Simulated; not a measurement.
Ideal-gas functions of `C=[N][AlH][SH]` at 800 K and 1 bar, from a frequency run at PBE0-D4/def2-TZVP.

Molar mass 89.1 g/mol, point group Cs (symmetry number 1), electronic degeneracy 1, moments of inertia 37.588, 247.69, 281.8 u Å². Harmonic wavenumbers (cm⁻¹, unscaled): 102, 104, 212, 279, 297, 469, 476, 622, 664, 729, 1126, 1200, 1528, 1870, 1969, 2711, 2963, 3013.

Use S(trans) = R[1.5 ln M + 2.5 ln T − 1.1517]; rotational temperatures θ = 24.2544 K / I; S(rot) = R[ln(√π/σ · √(T³/θAθBθC)) + 1.5]; for each mode x = 1.438777 ν̃/T, S = R[x/(eˣ − 1) − ln(1 − e⁻ˣ)] and H = RT x/(eˣ − 1); 1 cm⁻¹ = 0.0119627 kJ/mol; R = 8.31446 J/(mol·K).

Question: By hand: the entropy, in J/(mol·K).

Answer: Translation 185.4. Rotation: θ = 0.6453, 0.0979, 0.0861 K, giving 122.3. Vibration, mode by mode: 22.43, 22.27, 16.38, 14.13, 13.63, 9.97, 9.86, 7.80, 7.32, 6.63, 3.74, 3.36, 2.11, 1.30, 1.12, 0.38, 0.26, 0.24, in all 142.9. Electronic 0.0. Sum 450.6 J/(mol·K).

Question: By hand: H − E and G − E in kJ/mol, counted from the electronic energy.

Answer: Zero-point energy ½ × 20334 × 0.0119627 = 121.6; thermal vibration 53.7; translation, rotation and pV give 4 RT = 26.6. H − E = 201.9 kJ/mol, and G − E = 201.9 − 800 × 450.6/1000 = -158.6 kJ/mol.

Vibration gives 32 % of the entropy, 44.7 J/(mol·K) of it from the modes under 150 cm⁻¹: soft modes count most, and the harmonic formula is weakest for them. The sum counts one conformer and one mirror image; others add a mixing term.

Wall times of runs on this molecule (8 atoms): PBE0-D4/def2-TZVP relaxation, 17 s; PBE0-D4/def2-TZVP vibrational analysis, 87 s. They ran on 2 threads of AMD EPYC 7B13. The hosts were shared, so the times are rough. The program was a development build.
